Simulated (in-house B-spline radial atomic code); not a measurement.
RPA and G0W0 for Rn⁷⁺, [Xe] 4f14 5d10 6s1, highest spin, as one setting changes: the share of exact exchange in the PBE hybrid start. A dash marks a level of low quasi-particle weight. Computed with a B-spline radial code for spherical atoms: all electrons, scalar-relativistic (spin-free one-electron X2C), finite nucleus, each spin shell either full or empty, empty states to l = 9 with an (l + 1/2)⁻⁴ tail; G0W0 by contour deformation at full frequency.

Without the two-electron picture change, the correlation of inner shells comes somewhat too large for so heavy an element.

| share of exact exchange in the PBE hybrid start | mean-field level (eV) | G0W0 level (eV) | RPA correlation (Eh) |
| --- | --- | --- | --- |
| 0 | -98.80 | 6s up -105.24 | -7.2628 |
| 0.1 | ? | ? | ? |
| 0.2 | -99.75 | 6s up -105.13 | -7.1763 |
| 0.3 | -100.23 | 6s up -105.07 | -7.1344 |
| 0.4 | -100.70 | 6s up -105.02 | -7.0933 |
| 0.5 | -101.17 | 6s up -104.97 | -7.053 |
| 0.6 | ? | ? | ? |
| 0.7 | -102.11 | 6s up -104.87 | -6.9747 |
| 0.8 | -102.58 | 6s up -104.82 | -6.9366 |
| 0.9 | -103.04 | 6s up -104.77 | -6.8992 |
| 1 | -103.51 | 6s up -104.72 | -6.8624 |

**Question.** What belongs in the row for 0.1?

**Answer.** mean-field level (eV): -99.28; G0W0 level (eV): 6s up -105.18; RPA correlation (Eh): -7.2191.

**Question.** What belongs in the row for 0.6?

**Answer.** mean-field level (eV): -101.64; G0W0 level (eV): 6s up -104.92; RPA correlation (Eh): -7.0135.

Timing: 11 timed runs behind this needed 21 to 24 s of wall time each (median 22 s), on one thread (processor not recorded).
